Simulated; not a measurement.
Results of a calculation; reference values are marked as such.
The uranium ion U81+, configuration [Ne] 3s1 (the NIST ground configuration). Code: a radial shooting solver on a logarithmic mesh with Libxc functionals. Model: scalar-relativistic Kohn-Sham, exchange-only LDA, spin-polarised, spherical densities, point nucleus; open shells are filled with parallel spins first (spin-orbit coupling, left out, can overturn this in heavy ions).

Radial electron density D(r) = 4 pi r^2 rho(r):

| r (bohr) | D(r) (e/bohr) | spin D(r) |
|---|---|---|
| 0.0006069 | 11.24 | 0.203 |
| 0.0007532 | 15.06 | 0.270 |
| 0.0009274 | 19.83 | 0.353 |
| 0.001151 | 26.18 | 0.461 |
| 0.001417 | 33.89 | 0.589 |
| 0.001759 | 43.76 | 0.747 |
| 0.002183 | 55.63 | 0.928 |
| 0.002688 | 68.83 | 1.11 |
| 0.003336 | 83.90 | 1.30 |
| 0.004107 | 98.78 | 1.44 |
| 0.005097 | 113.0 | 1.50 |
| 0.006275 | 123.7 | 1.43 |
| 0.007788 | 129.3 | 1.19 |
| 0.009589 | 128.1 | 0.797 |
| 0.0119 | 120.7 | 0.324 |
| 0.01465 | 110.7 | 0.0146 |
| 0.01819 | 103.8 | 0.151 |
| 0.02239 | 106.7 | 0.939 |
| 0.02779 | 121.5 | 2.29 |
| 0.03449 | 140.8 | 3.39 |
| 0.04246 | 149.1 | 3.20 |
| 0.0527 | 133.8 | 1.48 |
| 0.06489 | 97.73 | 0.0206 |
| 0.08053 | 55.78 | 1.47 |
| 0.09915 | 28.29 | 5.88 |
| 0.1231 | 15.41 | 9.45 |
| 0.1515 | 9.362 | 8.33 |
| 0.188 | 4.267 | 4.18 |
| 0.2315 | 1.207 | 1.20 |
| 0.2873 | 0.1648 | 0.165 |
| 0.3538 | 0.01098 | 0.0110 |
| 0.4391 | 0.0002426 | 0.000243 |

D(r) has 2 maxima, at r = 0.00837, 0.0418 bohr, and minima at 0.0192 bohr, inside which lie 1.97 electrons.

Cost: the calculation behind this took 0.14 s of wall time on one thread (processor not recorded).
